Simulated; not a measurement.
Results of a calculation; reference values are marked as such.
Cn, configuration [Rn] 5f14 6d10 7s2 (a chosen configuration; the ground configuration is not known).

Level of theory: Dirac Kohn-Sham, PBEsol, spin-unpolarised, spherical densities, point nucleus (a radial shooting solver on a logarithmic mesh with Libxc functionals).

Energy parts (hartree):
| part | energy |
|---|---|
| total | -47513.4979 |
| kinetic | 69603.6270 |
| electron-nucleus | -133340.4110 |
| Hartree | 16918.8359 |
| exchange-correlation | -695.5498 |

Orbitals (lengths in bohr, moments of r in powers of bohr; <r^-3> diverges for s and p1/2; r(max) is where P^2 peaks; r(90%) holds 90 % of the orbital's charge):
\begin{tabular}{lrrrrrr}
orbital & occ. & eigenvalue (hartree) & r(max) & r(90%) & <r^-3> & small-component weight \\ \hline
1s1/2 & 2 & -7089.020 & 0.005189 & 0.0186 & - & 2.09e-01 \\
2s1/2 & 2 & -1440.627 & 0.03436 & 0.0647 & - & 5.16e-02 \\
2p1/2 & 2 & -1394.686 & 0.02250 & 0.0548 & - & 5.17e-02 \\
2p3/2 & 4 & -994.0334 & 0.03459 & 0.0728 & 74050 & 3.88e-02 \\
3s1/2 & 2 & -385.2942 & 0.09922 & 0.158 & - & 1.81e-02 \\
3p1/2 & 2 & -365.1027 & 0.09054 & 0.151 & - & 1.80e-02 \\
3p3/2 & 4 & -268.1976 & 0.1140 & 0.184 & 20130 & 1.42e-02 \\
3d3/2 & 4 & -240.1410 & 0.08612 & 0.163 & 3647 & 1.41e-02 \\
3d5/2 & 6 & -223.7045 & 0.09181 & 0.171 & 2426 & 1.33e-02 \\
4s1/2 & 2 & -109.7454 & 0.2201 & 0.328 & - & 7.03e-03 \\
4p1/2 & 2 & -100.3028 & 0.2150 & 0.326 & - & 6.91e-03 \\
4p3/2 & 4 & -72.71050 & 0.2579 & 0.387 & 5897 & 5.43e-03 \\
4d3/2 & 4 & -59.08205 & 0.2439 & 0.383 & 1046 & 5.20e-03 \\
4d5/2 & 6 & -54.66080 & 0.2548 & 0.399 & 670.2 & 4.90e-03 \\
4f5/2 & 6 & -36.76954 & 0.2082 & 0.381 & 182.4 & 4.55e-03 \\
4f7/2 & 8 & -35.46969 & 0.2128 & 0.388 & 165.1 & 4.42e-03 \\
5s1/2 & 2 & -28.29204 & 0.4387 & 0.636 & - & 2.66e-03 \\
5p1/2 & 2 & -24.16725 & 0.4439 & 0.653 & - & 2.54e-03 \\
5p3/2 & 4 & -16.26815 & 0.5246 & 0.774 & 1680 & 1.94e-03 \\
5d3/2 & 4 & -10.56713 & 0.5423 & 0.834 & 268.9 & 1.69e-03 \\
5d5/2 & 6 & -9.45875 & 0.5649 & 0.871 & 168.5 & 1.57e-03 \\
5f5/2 & 6 & -2.75088 & 0.6085 & 1.06 & 33.70 & 1.14e-03 \\
5f7/2 & 8 & -2.51899 & 0.6211 & 1.09 & 29.93 & 1.09e-03 \\
6s1/2 & 2 & -5.00793 & 0.8707 & 1.30 & - & 7.86e-04 \\
6p1/2 & 2 & -3.55112 & 0.9173 & 1.41 & - & 6.84e-04 \\
6p3/2 & 4 & -1.92540 & 1.114 & 1.76 & 319.9 & 4.49e-04 \\
6d3/2 & 4 & -0.37184 & 1.347 & 2.53 & 30.10 & 2.45e-04 \\
6d5/2 & 6 & -0.25516 & 1.437 & 2.82 & 16.85 & 2.05e-04 \\
7s1/2 & 2 & -0.35087 & 2.062 & 3.59 & - & 1.09e-04 \\
\end{tabular}

The highest occupied level is 6d5/2 at -6.943 eV. Summed over all electrons, <r^2> = 78.33 bohr^2, which gives a Langevin (diamagnetic) susceptibility term of -62 x 10^-6 cm^3/mol.

Time and hardware: the run behind this needed 0.25 s on one thread (processor not recorded).
